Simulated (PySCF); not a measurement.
**C2BN: which of two isomers lies lower**

Structure I is the triplet with the links of `B#C[N+]#[C-]` and structure II is the triplet with the links of `B#CC#N`. Both are isolated molecules in the gas phase, relaxed with B3LYP-D4/def2-SVP.

I (Å):

| atom | x (Å) | y (Å) | z (Å) |
| --- | --- | --- | --- |
| C | 0.0000 | 0.0000 | -0.6025 |
| C | 0.0000 | 0.0000 | 1.8849 |
| B | 0.0000 | 0.0000 | -1.9688 |
| N | 0.0000 | 0.0000 | 0.6864 |

II (Å):

| atom | x (Å) | y (Å) | z (Å) |
| --- | --- | --- | --- |
| C | 0.0000 | 0.0000 | -0.6265 |
| C | 0.0000 | 0.0000 | 0.7208 |
| B | 0.0000 | 0.0000 | -1.9959 |
| N | 0.0000 | 0.0000 | 1.9016 |

**Question.** Which of the two would you expect CCSD(T)/def2-TZVPP electronic energies to favour?

**Answer.** Structure II; the calculation gives E(II) − E(I) = −106.3 kJ/mol.

How the difference moves with the method:

| level | geometry | E(II) − E(I) (kJ/mol) | departure from the last row (kJ/mol) | job, with rough time for the two |
| --- | --- | --- | --- | --- |
| B3LYP-D4/def2-SVP | B3LYP-D4/def2-SVP | −96.6 | +9.8 | optimisation, 67 s |
| HF/def2-TZVPP | B3LYP-D4/def2-SVP | −93.1 | +13.2 | part of the CCSD(T) run |
| MP2/def2-TZVPP | B3LYP-D4/def2-SVP | −106.9 | −0.6 | part of the CCSD(T) run |
| CCSD(T)/def2-TZVPP | B3LYP-D4/def2-SVP | −106.3 |  | single point, 11 min |

As drawn, II has 1 C–C in place of 1 C–N.

None of the levels shown reverses the order. The largest departure from CCSD(T)/def2-TZVPP is that of HF/def2-TZVPP, 13.2 kJ/mol. Levels run at GFN2-xTB geometries aren't shown. The triplet state of I needn't be its ground state. The triplet state of II needn't be its ground state.

With harmonic frequencies from B3LYP-D4/def2-SVP (ideal gas, rigid rotor, one conformer each, 298.15 K, 1 atm): the zero-point term adds +1.3 kJ/mol; ΔH is −105.5 and ΔG −104.9 kJ/mol.

Open shells are spin-unrestricted, with notable spin contamination under HF/def2-TZVPP, MP2/def2-TZVPP, CCSD(T)/def2-TZVPP. The correlated steps freeze 4 core orbitals. Run with PySCF 2.14.0; the last row on 2 threads of Arm Neoverse V2 on a shared host.
